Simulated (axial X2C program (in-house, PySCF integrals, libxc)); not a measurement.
A run on HsCl⁺ that gave no curve

A calculation with an axial X2C code built on PySCF integrals was to scan the bond of HsCl⁺, spin-free and two-component.

The run was started with this input:
```json
{
 "zs": [
  108,
  17
 ],
 "q": 1,
 "bas": [
  "dyall-cv3z",
  "dyall-av3z"
 ],
 "levels": [
  "PBE0",
  "HF",
  "PBE50"
 ],
 "cc": true,
 "r0": 2.33,
 "thr": -2.0,
 "nmax": 90,
 "npts": 10,
 "nst": 2,
 "ntry": 6
}
```
```bash
python so2c.py task.json out
```

Keys: zs atomic numbers; q charge; bas basis sets; levels methods; cc coupled cluster on or off; r0 starting distance in Å; thr threshold in hartree for freezing inner shells (an s shell follows its p shell); nmax most natural virtual spinors; npts points on the curve; nst determinants followed; ntry starts of the search. HF also brings MP2.

Outcome:

It hit its time limit before the bond scan began.
